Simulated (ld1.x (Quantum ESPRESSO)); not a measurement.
Values are calculated unless marked as measured or tabulated.
Pseudopotentials across the periodic table

Generated with ld1.x 7.5 (TM, RRKJ, ultrasoft, PAW), atompaw 4.2 or ONCVPSP 4.0.1. The cutoff is in Ry: for ld1.x and atompaw files where the sum of valence levels is converged to 10 mRy in a Bessel basis, for ONCV files where the hardest occupied wave has 1 mHa per electron of residual kinetic energy. The error is the largest all-electron minus pseudo excitation energy over each file’s own test configurations (ionisations up to +4, promotions, holes and added fractions of an electron), all of which were solved. The labels leave out finer settings (local radius, basis sizes, second energies), which also bear on the numbers. Spin-polarised tests are not counted. The rows are a selection from randomly drawn settings: files with unsolved tests, undetermined cutoffs or missed reference levels are left out.

A true bound ghost makes a file unfit for plane-wave use even where its test errors are small: the radial tests pick states by their node count and pass the ghost by.

| element | potential | cutoff (Ry) | largest error (meV) | bound ghosts |
| --- | --- | --- | --- | --- |
| N | TM semilocal, PBE, scalar-relativistic, rc 0.85/1.15/1.20 (spd), local s, core correction yes, reference 2s2 2p2.75 | 80 | +249 | none |
| Zr | TM, PBE, scalar-relativistic, rc 2.40/2.15/1.95/2.20 (spdf), local p, core correction no, reference 4p6 4d1 5s0 5p0 | 30 | +205 | s |
| Nb | TM, PBE, scalar-relativistic, rc 1.70/1.15/2.25 (spd), local d, core correction yes, reference 4s2 4p6 4d4 5s0 5p0 | 80 | +386 | none |
| Hf | TM, PBEsol, scalar-relativistic, rc 2.45/3.95/2.80 (spd), local smoothed, core correction yes, reference 5d2 6s1 6p1 | 21 | -60 | none |
| Bi | TM, LDA (PZ), fully relativistic, rc 1.75/2.25/1.35 (spd), local s, core correction no, reference 5d10 6s1 6p4 | 70 | -133 | none |
| Am | TM, LDA (PZ), scalar-relativistic, rc 2.55/3.75/4.00 (spd), local s, core correction yes, reference 6d1 7s2 7p0 | 10 | -139 | none |

Q: Fill in the row for Pb: RRKJ, PBE, scalar-relativistic, rc 2.10/2.20 (sp), local p, core correction no, reference 6s2 6p1.

A: cutoff 35 Ry, largest error +267 meV, bound ghosts: d.

Timing: 7 timed runs behind this took 0.8 to 3.1 s of wall time each (median 1.6 s), on one thread (processor not recorded).
